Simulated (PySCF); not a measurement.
Several molecules and their computed UV-vis stick spectra, shuffled. Method used: TDDFT PBE0/def2-SVPD, vertical, gas phase, core orbitals frozen in the response in PySCF 2.14.0, density-fitted response routines. Geometries: GFN2-xTB; one conformer of each isolated species. Triplets are in the Tamm–Dancoff approximation.

A. `C=C/C=C\C=C\CO`
B. `C[C@@H]1C[C@@H]1C(=O)Cl`
C. `C=C[C@@H]1C=CO[C@@H]1C`

Lowest singlet levels (six at most, fewer where fewer were computed) with oscillator strengths:

1. 263 nm (f 0.976); 221 nm (f 0.009); 212 nm (f 0.009); 208 nm (f 0.014); 205 nm (f 0.003); 192 nm (f 0.003); T1 2.52 eV
2. 237 nm (f 0.047); 210 nm (f 0.025); 195 nm (f 0.061); 190 nm (f 0.016); 183 nm (f 0.051); 179 nm (f 0.127); T1 3.96 eV
3. 239 nm (f 0.001); 201 nm (f 0.004); 185 nm (f 0.160); 179 nm (f 0.067); 176 nm (f 0.064); 160 nm (f 0.007); T1 4.68 eV

Question: Which spectrum belongs to which structure?

Answer: 1 = A, 2 = C, 3 = B.
- A: S1 at 4.71 eV, HOMO→LUMO (98%); Löwdin shares by element: HOMO carbon 66% or more (atoms not listed hold the other 34%); LUMO carbon 66% or more (atoms not listed hold the other 34%); HOMO -6.19 and LUMO -1.35 eV.
- B: S1 at 5.18 eV, HOMO→LUMO (95%); S1 has the pattern of n→π* at C=O; HOMO -8.43 and LUMO -1.12 eV.
- C: S1 at 5.23 eV, HOMO→LUMO (97%); Löwdin shares by element: HOMO carbon 55% or more, oxygen 27% (atoms not listed hold the other 18%); LUMO carbon 71% or more (atoms not listed hold the other 29%); HOMO -6.24 and LUMO 0.00 eV.
B and C have S1 within 0.05 eV of each other; their strongest listed levels stand at 6.70 eV (f 0.160) and 6.93 eV (f 0.127).

Run times: 3 timed runs behind this (TDDFT PBE0/def2-SVPD; inputs of 14 to 18 atoms) took 55 s to 1.8 min of wall time each, on one thread of Arm Neoverse N1 or Arm Neoverse V2 (where recorded). Some hosts were shared, so the times are rough.
